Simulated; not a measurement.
Reactions of C3H7ClSi (`C=C([SiH3])CCl`).

Calculated with an electronic-structure code (gas phase, PBE0-D4/def2-TZVP geometries, no zero-point term in ΔE). CCSD(T)/CBS is the MP2 limit (def2-TZVPP, def2-QZVPP) plus CCSD(T) − MP2 in def2-TZVPP, frozen cores. This one scheme is used for every species. Functionals use def2-TZVPP. def2 core potentials past Kr. For As, I, Sc, Sn outer-core shells are correlated without core-valence functions, which leaves a few kJ/mol of doubt a bond. Scalar relativity is left out up to krypton. Each species was taken in one conformer, which may not be the lowest.

```json
{"reaction": "`C=C([SiH3])CCl` + `N[AsH2]` → `N[AsH][SiH3]` + `C=CCCl`", "PBE-D4 (kcal/mol)": "-8.1"}
{"reaction": "`C=C([SiH3])CCl` + `C=C[O][AlH][F]` → `C=C([SiH3])[O][AlH][F]` + `C=CCCl`", "PBE-D4 (kcal/mol)": "0.7"}
{"reaction": "`C=C([SiH3])CCl` + `[NH2][SnH3]` → `[SiH3][NH][SnH3]` + `C=CCCl`", "PBE-D4 (kcal/mol)": "-11.8"}
{"reaction": "`C=C([SiH3])CCl` + `BO` → `BOC(=C)[SiH3]` + `CCl`", "PBE-D4 (kcal/mol)": "8.5"}
{"reaction": "`C=C([SiH3])CCl` + `[OH][Sc]([OH])[OH]` → `[OH][Sc]([OH])[O][SiH3]` + `C=CCCl`", "PBE-D4 (kcal/mol)": "-24.4"}
{"reaction": "`C=C([SiH3])CCl` + `C=C=C[SiH3]` → `C=C=C[SiH2][SiH3]` + `C=CCCl`", "PBE-D4 (kcal/mol)": "-3.9"}
{"reaction": "`C=C([SiH3])CCl` + `ClCCl` → `ClCC(Cl)Cl` + `C=C[SiH3]`", "PBE-D4 (kcal/mol)": "0.9"}
{"reaction": "`C=C([SiH3])CCl` + `CI` → `ClCCI` + `C=C[SiH3]`", "PBE-D4 (kcal/mol)": "1.0"}
```

Task: Give the CCSD(T)/CBS values in the same order. (Estimate.)

Result: the program gave: -6.7, 1.3, -14.7, 10.6, -28.3, -1.0, -0.2, 0.1 kcal/mol.

Largest T1 diagnostic: 0.016, for `[OH][Sc]([OH])[OH]`.

Wall times of runs on species here (5 to 13 atoms): PBE-D4/def2-TZVPP single point (20 runs), 0.65 to 3.9 s each on 2 to 4 threads; CCSD(T)/def2-TZVPP single point (20 runs), 2.5 s to 5.6 min each on 2 to 4 threads, plus one NVIDIA H100 GPU for one of the runs. They ran on various AMD EPYC, Arm Neoverse and Intel Xeon processors (where recorded). Some hosts and some GPUs were shared, and the program was a development build.
